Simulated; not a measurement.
Results of a calculation; reference values are marked as such.
Coulomb parameter of the 5f shell of the einsteinium ion Es+ in the model configuration [Rn] 5f10 6d1 7s1, as a second difference U = [E(n + 0.5) + E(n - 0.5) - 2 E(n)] / (0.5)^2 with all orbitals relaxed. "Bare": the charge of the atom changes with n. "Screened": the 6d shell takes up the change at fixed total charge, which measures U(5f,5f) + U(6d,6d) - 2 U(5f,6d). Code: a radial shooting solver on a logarithmic mesh with Libxc functionals. Model: Dirac Kohn-Sham, PBE, spin-unpolarised, spherical densities, finite nucleus; open shells are shared between the two j in proportion to 2j + 1; Fermi nuclear charge, rms radius 5.85 fm (estimated from 0.836 A^(1/3) + 0.57 fm). Estimate both.

Answer. U(bare) = 12.810 eV, U(screened by 6d) = 3.132 eV, against the Slater integral F0(5f,5f) = 22.074 eV with frozen orbitals.

Timing: 5 timed runs behind this took 0.21 to 0.22 s of wall time each (median 0.22 s), on one thread (processor not recorded).
